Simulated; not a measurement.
Xe45+, configuration [He] 2s1 2p5 3p1 (not the ground configuration).

Method: scalar-relativistic Kohn-Sham, r2SCAN, spin-unpolarised, spherical densities, finite nucleus; meta-GGA in the generalised Kohn-Sham scheme; Fermi nuclear charge, rms radius 4.7859 fm; computed with a radial shooting solver on a logarithmic mesh with Libxc functionals.

Energy parts (hartree):
| part | energy |
|---|---|
| total | -5091.50051 |
| kinetic | 5424.86233 |
| electron-nucleus | -10864.47012 |
| Hartree | 426.61856 |
| exchange-correlation | -78.51127 |

Orbitals (lengths in bohr, moments of r in powers of bohr):
orbital  occ.  eigenvalue (hartree)      <r^4>
1s          2             -1393.571  2.413e-06
2s          1             -312.3631  0.0003544
2p          5             -294.2712  0.0002474
3p          1             -123.8232   0.008277

The highest occupied level is 3p at -3369.4 eV. The density falls to 0.001 e/bohr^3 at r = 0.67 bohr.

Run on one thread of a shared host, so times are rough (Arm Neoverse N1): 0.06 s of CPU time, 0.06 s wall, 9 iterations on 2189 mesh points.
